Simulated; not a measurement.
trans-Ru(SnMe3)2(CO)4 (C10H18O4RuSn2), relaxed as a triplet with UKS PBE-D4/def2-SVP, starting from the PBE-D4/def2-SVP geometry of the neutral singlet. Force threshold 0.03 eV/Å.

In the def2 sets Ru, Sn take a core potential; there is no spin–orbit coupling. The name describes the singlet; other states may take another shape. At PBE-D4/def2-SVP a singlet of charge 0 lies 2.55 eV below the triplet, each at its own geometry.

Start:

```xyz
35

Ru    0.002    0.007   -0.005
Sn   -1.555    1.615    1.573
C    -2.339    0.494    3.276
C    -0.426    3.324    2.333
C    -3.255    2.373    0.428
H    -2.968    1.156    3.902
H    -1.508    0.099    3.892
H    -2.954   -0.355    2.920
H     0.432    2.978    2.940
H    -0.045    3.935    1.491
H    -1.085    3.952    2.965
H    -2.901    2.962   -0.440
H    -3.871    1.529    0.061
H    -3.882    3.022    1.072
Sn    1.555   -1.614   -1.575
C     3.328   -2.248   -0.466
C     0.464   -3.402   -2.195
C     2.223   -0.556   -3.366
H     3.957   -2.900   -1.104
H     3.031   -2.811    0.440
H     3.921   -1.364   -0.160
H     0.149   -3.982   -1.306
H    -0.435   -3.122   -2.776
H     1.119   -4.036   -2.825
H     1.352   -0.227   -3.966
H     2.818    0.333   -3.081
H     2.852   -1.228   -3.983
C    -1.570   -1.043   -0.411
O    -2.516   -1.669   -0.651
C     1.572    1.059    0.400
O     2.517    1.686    0.638
C     0.377   -1.135    1.509
O     0.606   -1.821    2.415
C    -0.371    1.150   -1.519
O    -0.595    1.837   -2.426
```

```tsv
step	energy (eV)	largest force component (eV/Å)	SCF passes
1	-33064.0244	1.337	59
2	-33064.2586	0.521	35
3	-33064.3334	0.456	31
4	-33064.3639	0.268	27
5	-33064.3968	0.303	31
6	-33064.3994	0.091	26
7	-33064.3996	0.037	27
8	-33064.3999	0.031	20
9	-33064.4000	0.009	21
```

Force components are those of the run's own axes.

End:

```xyz
35

Ru    0.012    0.032   -0.020
Sn   -1.561    1.610    1.570
C    -2.271    0.385    3.225
C    -0.338    3.272    2.271
C    -3.226    2.300    0.346
H    -2.915    1.001    3.884
H    -1.411   -0.002    3.804
H    -2.857   -0.466    2.829
H     0.524    2.888    2.847
H     0.031    3.854    1.405
H    -0.956    3.926    2.919
H    -2.848    2.894   -0.507
H    -3.790    1.429   -0.037
H    -3.896    2.929    0.968
Sn    1.555   -1.622   -1.562
C     3.290   -2.191   -0.373
C     0.365   -3.361   -2.114
C     2.155   -0.473   -3.314
H     3.947   -2.844   -0.981
H     2.964   -2.736    0.533
H     3.847   -1.284   -0.072
H     0.053   -3.903   -1.201
H    -0.534   -3.041   -2.673
H     0.978   -4.032   -2.749
H     1.260   -0.152   -3.880
H     2.724    0.420   -2.992
H     2.796   -1.105   -3.961
C    -1.608   -0.903   -0.570
O    -2.596   -1.352   -1.014
C     1.632    0.968    0.529
O     2.621    1.422    0.968
C     0.515   -1.018    1.543
O     0.941   -1.551    2.498
C    -0.492    1.084   -1.583
O    -0.913    1.622   -2.536
```

By distances, no bond broke or formed. The bond that changes most is Ru1–C28, from 1.93 to 1.95 Å (atoms count from 1).

No frequencies were taken in this run, so the end may be a saddle point.

Hardware: 2 threads of AMD EPYC 7R13 on a shared host and a share (18 GiB) of an NVIDIA H100 80GB HBM3. Wall time 36 s.
